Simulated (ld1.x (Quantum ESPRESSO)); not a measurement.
**PBE ultrasoft dataset for platinum, fully relativistic all-electron reference.**

Pt, ultrasoft, made with ld1.x (Quantum ESPRESSO) 7.5 (PBE, fully relativistic). Core [Xe] 4f14, reference 5d8 6s0 6p0 (charge +2). Waves: 6s (bound, empty): rcut 1.50, rcutus 1.95 bohr; 6s channel at 0.4 Ry: rcut 1.50, rcutus 1.95 bohr; 6p (bound, empty): rcut 2.95, rcutus 3.15 bohr; 6p channel at 3.1 Ry: rcut 2.95, rcutus 3.15 bohr; 5d (bound): rcut 1.80, rcutus 1.95 bohr; 5d channel at -0.8 Ry: rcut 1.80, rcutus 1.95 bohr; 5f channel at 0.15 Ry: rcut 2.75, rcutus 2.90 bohr; 5f channel at 2.9 Ry: rcut 2.75, rcutus 2.90 bohr. Local part: all-electron potential smoothed inside 1.80 bohr (lloc = -1). Core correction: Bessel-smoothed model core inside 1.70 bohr. Augmentation charge: PSQ, radius 1.30 bohr.

Open shells are filled in proportion to 2j + 1 (rel_dist='average').

All-electron outer shells of the reference configuration (PBE, scalar-relativistic, ld1.x):

| shell | level (eV) | outermost node (bohr) | outermost maximum (bohr) |
| --- | --- | --- | --- |
| 5p | -76.84 | 0.53 | 0.98 |
| 5d | -25.88 | 0.57 | 1.24 |
| 6s | -22.13 | 1.13 | 2.18 |
| 6p | -14.35 | 1.33 | 2.77 |

**Question.** Is a potential produced?

**Answer.** No. ld1.x (Quantum ESPRESSO) 7.5 stopped with "chargeps: negative rho": the spherical valence density built from the smooth waves and the augmentation charge turned negative at some radius.

Cost: the calculation behind this lasted 0.24 s of wall time on one thread (processor not recorded).
